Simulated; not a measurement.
Consider the formal exchange of groups at a B–C bond: `O=CBBr` + `COC(C)=N` → `COBBr` + `CC(=N)C=O`.

Gas-phase electronic energies from the program, PBE0-D4/def2-TZVP geometries. CCSD(T)/CBS adds triple-zeta CCSD(T) − MP2 to the extrapolated MP2 energy (def2 sets, frozen cores). Functionals use def2-TZVPP. B3LYP here is the variant with VWN-RPA as its local correlation; programs differ in this. For Br outer-core shells are correlated without core-valence functions, which leaves a few kJ/mol of doubt a bond. Scalar relativity is left out up to krypton. Each species was taken in one conformer, which may not be the lowest.

**Question.** Is it downhill or uphill in electronic energy at CCSD(T)/CBS, and by how much? (Best estimate.)

**Answer.** The program gave: Downhill: ΔE = -34.6 kcal/mol.

**Question.** What do these levels give: PBE-D4, r2SCAN-D4, ωB97X-V, ωB97M-V, B2PLYP, r2SCAN, B3LYP, HF/def2-TZVPP, CCSD/def2-TZVPP, MP2/def2-QZVPP, HF/CBS(def2), CCSD/CBS(def2)? (An estimate is asked.)

**Answer.** Computed: PBE-D4 -32.4, r2SCAN-D4 -33.3, ωB97X-V -33.3, ωB97M-V -34.3, B2PLYP -34.7, r2SCAN -33.3, B3LYP -34.3, HF/def2-TZVPP -34.2, CCSD/def2-TZVPP -34.8, MP2/def2-QZVPP -35.4, HF/CBS(def2) -34.2, CCSD/CBS(def2) -34.6 kcal/mol.

Largest T1 diagnostic among the species: 0.014.

In def2-TZVPP, CCSD(T) changes the Hartree–Fock value by −0.7 kcal/mol (the triples alone add −0.1 kcal/mol) and MP2 changes it by −1.4 kcal/mol.

Wall times of runs on species here (6 to 12 atoms): PBE0-D4/def2-TZVPP single point (4 runs), 1.4 to 8.5 s each on 2 to 4 threads; PBE0-D4/def2-TZVP vibrational analysis (3 runs), 51 s to 4.5 min each on 2 threads. They ran on various AMD EPYC and Intel Xeon processors (where recorded). Some hosts were shared with other jobs. The program was a development build.
